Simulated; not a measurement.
AlCl2(OMe) (CH₃AlCl₂O). The state is a triplet with charge 0. Geometry r2SCAN-D4/def2-SVP, that of the neutral singlet.

| atom | x (Å) | y (Å) | z (Å) |
| --- | --- | --- | --- |
| Al1 | -0.902 | -1.241 | 0.102 |
| Cl2 | 0.531 | -2.763 | 0.055 |
| Cl3 | -2.924 | -1.710 | 0.259 |
| O4 | -0.454 | 0.373 | 0.016 |
| C5 | 0.699 | 1.161 | -0.086 |
| H6 | 0.763 | 1.852 | 0.772 |
| H7 | 0.663 | 1.771 | -1.006 |
| H8 | 1.625 | 0.557 | -0.111 |

At PBE-D4/def2-TZVP the gap within one spin of the charge 0 triplet nearly closes, so an electron or hole may be smeared out by delocalisation error. At PBE0-D4/def2-TZVP a singlet of charge 0 lies 6.15 eV below the triplet at the same geometry.

(1) Estimate the α-spin orbital energies around the gap (eV) with PBE-D4/def2-TZVP, r2SCAN-D4/def2-TZVP, PBE0-D4/def2-TZVP.

Answers

(1) 
```csv
orbital,PBE-D4/def2-TZVP,r2SCAN-D4/def2-TZVP,PBE0-D4/def2-TZVP
HOMO−5,-8.77,-9.10,-10.47
HOMO−4,-8.55,-9.01,-9.66
HOMO−3,-8.38,-8.79,-9.62
HOMO−2,-8.17,-8.51,-9.20
HOMO−1,-8.10,-8.44,-9.09
HOMO,-2.21,-2.26,-2.91
LUMO,-1.64,-1.72,-1.06
LUMO+1,0.05,0.62,0.53
LUMO+2,0.63,1.04,1.28
LUMO+3,1.20,1.80,1.84
LUMO+4,1.75,2.42,2.19
LUMO+5,2.04,2.55,2.80
β HOMO,-7.79,-8.08,-8.75
β LUMO,-7.73,-7.90,-7.42
```

Wall-clock times with 8 atoms in the input: PBE-D4/def2-TZVP single point, 8 s; PBE0-D4/def2-TZVP single point, 14 s; r2SCAN-D4/def2-TZVP single point, 17 s. They ran on 4 threads of Arm Neoverse V2. This isn't a like-for-like benchmark. The hosts were shared, so the times are rough. The program was a development build.
